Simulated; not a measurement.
`C[Si](N)(O)Cl` + `C#N` → `C[Si](O)(Cl)C#N` + NH₃  (formal exchange of groups at the Si–N bond)

Program: an electronic-structure code. Geometries: PBE0-D4/def2-TZVP. ΔE: electronic, gas phase. CCSD(T)/CBS adds triple-zeta CCSD(T) − MP2 to the extrapolated MP2 energy (def2 sets, frozen cores). This one scheme is used for every species. DFT in def2-TZVPP. B3LYP here is the variant with VWN-RPA as its local correlation; programs differ in this. Each species was taken in one conformer, which may not be the lowest.

`C[Si](N)(O)Cl`:

Z-matrix (Å, degrees):
```
C
Si 1 1.848
H 1 1.092 2 110.1
H 1 1.093 2 111.0 3 -120.3
H 1 1.092 2 110.6 3 120.2
N 2 1.694 1 110.1 3 62.1
O 2 1.637 1 114.7 3 -57.5
Cl 2 2.088 1 106.5 3 -173.7
H 6 1.006 2 121.0 1 41.8
H 6 1.007 2 120.4 1 -169.4
H 7 0.958 2 116.3 1 -97.4
```

`C#N`:

Cartesian coordinates in Å:
```
C -0.010 0.021 -0.010
N 0.459 -0.918 0.449
H -0.448 0.897 -0.438
```

`C[Si](O)(Cl)C#N`:

```xyz
10

C    -0.349   -0.307    1.379
Si   -0.086    0.324   -0.323
O    -1.243   -0.262   -1.301
Cl   -0.023    2.366   -0.381
C     1.570   -0.212   -0.967
N     2.591   -0.569   -1.362
H     0.436    0.053    2.046
H    -1.315    0.034    1.759
H    -0.338   -1.399    1.379
H    -1.242   -0.027   -2.230
```

NH₃:

Z-matrix (Å, degrees):
```
N
H 1 1.013
H 1 1.013 2 107.1
H 1 1.013 2 107.1 3 -114.5
```

| species | B3LYP energy (Eh) |
| --- | --- |
| `C[Si](N)(O)Cl` | -921.68904 |
| `C#N` | -93.46465 |
| `C[Si](O)(Cl)C#N` | -958.55592 |
| NH₃ | -56.58862 |

(1) Work out ΔE.

Largest T1 diagnostic among the species: 0.014.

## Answers

(1) ΔE = (-958.55592) + (-56.58862) − (-921.68904) − (-93.46465) = 0.00915 Eh = +0.25 eV. CCSD(T)/CBS gives +0.27 eV.

From PBE to PBE0 (25 % exact exchange), in def2-TZVPP and without D4, ΔE moves by +0.04 eV. In def2-TZVPP, CCSD(T) changes the Hartree–Fock value by −0.06 eV (the triples alone add −0.02 eV) and MP2 changes it by −0.07 eV.

Wall times of runs on species here (3 to 11 atoms): PBE0-D4/def2-TZVPP single point (4 runs), 0.3 to 3.6 s each; PBE0-D4/def2-TZVP vibrational analysis (3 runs), 3.6 s to 2.9 min each; PBE0-D4/def2-TZVP relaxation (4 runs), 1.3 to 40 s each; CCSD(T)/def2-TZVPP single point (4 runs), 0.6 s to 3.7 min each. They ran on 2 to 4 threads of various AMD EPYC and Arm Neoverse processors (where recorded). Some hosts were shared with other jobs. The program was a development build.
